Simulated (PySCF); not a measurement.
**Electron correlation in Am⁶⁸⁺ (americium, charge +68)**

Starting occupation: [Ar] 3d9, 3d3/2 with m_j = -3/2, -1/2, +1/2, +3/2, 3d5/2 with m_j = -3/2, -1/2, +1/2, +3/2, +5/2. All numbers are calculated (PySCF 2.14, X2C-1e with screened-nucleus spin-orbit coupling, Gaussian nucleus, in an even-tempered Gaussian basis (15 s from 24 bohr⁻², ratio 2.8; 13 p from 31 bohr⁻², ratio 2.8; 8 d from 31 bohr⁻², ratio 2.8; 3 f from 110 bohr⁻², ratio 3)). Frozen: [Ne]; 17 electrons correlated; the 72 highest virtual spinors left out.

MP2 pair energies summed by pair of shells (mhartree):

```json
{"pair": "3d3/2-3d5/2", "energy": "-153.76", "share (%)": "24.4"}
{"pair": "3d5/2-3d5/2", "energy": "-87.12", "share (%)": "13.8"}
{"pair": "3d5/2-3p3/2", "energy": "-78.55", "share (%)": "12.4"}
{"pair": "3d3/2-3p3/2", "energy": "-59.19", "share (%)": "9.4"}
{"pair": "3d3/2-3d3/2", "energy": "-57.08", "share (%)": "9.0"}
{"pair": "3d5/2-3p1/2", "energy": "-28.65", "share (%)": "4.5"}
{"pair": "3p1/2-3p3/2", "energy": "-28.52", "share (%)": "4.5"}
{"pair": "3p3/2-3p3/2", "energy": "-27.94", "share (%)": "4.4"}
{"pair": "3d5/2-3s1/2", "energy": "-25.36", "share (%)": "4.0"}
{"pair": "3d3/2-3p1/2", "energy": "-22.49", "share (%)": "3.6"}
{"pair": "3d3/2-3s1/2", "energy": "-20.87", "share (%)": "3.3"}
{"pair": "3p3/2-3s1/2", "energy": "-19.17", "share (%)": "3.0"}
{"pair": "3p1/2-3s1/2", "energy": "-10.39", "share (%)": "1.6"}
{"pair": "3p1/2-3p1/2", "energy": "-6.95", "share (%)": "1.1"}
{"pair": "3s1/2-3s1/2", "energy": "-4.96", "share (%)": "0.8"}
```

Total MP2 correlation energy: -631.00 mhartree.

At this charge the one-electron X2C treatment keeps the bare 1/r₁₂, with no two-electron picture change or Breit term. The effect here is smaller than on the frozen 1s shell.
